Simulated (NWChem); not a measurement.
System: C2H5Ag; SMILES of its parts C=C.[AgH]

```xyz
8

Ag     0.0000     0.0000     0.5469
H      0.0000     0.0000     2.1866
C      0.0000    -0.6761    -1.7295
C      0.0000     0.6761    -1.7295
H      0.9318    -1.2476    -1.7843
H     -0.9318    -1.2476    -1.7843
H     -0.9318     1.2476    -1.7843
H      0.9318     1.2476    -1.7843
```
Atoms are numbered in this order, from 1.

Results from NWChem. Structure relaxed at the PBE0/def2-SVP level. def2 effective core potentials on Ag; no spin-orbit coupling. Level MN15/def2-SVP: energy and gradient on several grids; changes count from the extra-fine grid, which is no exact limit either.

```tsv
grid	size of the energy change (μHa)	largest change of a gradient component (μHa/bohr)	time, medium = 1 (rough)
xcoarse	3000	6000	about 1
coarse	100	1000	about 1
medium	10	200	about 1
fine	< 10	< 30	about 1
xfine	< 10	< 30	2
```
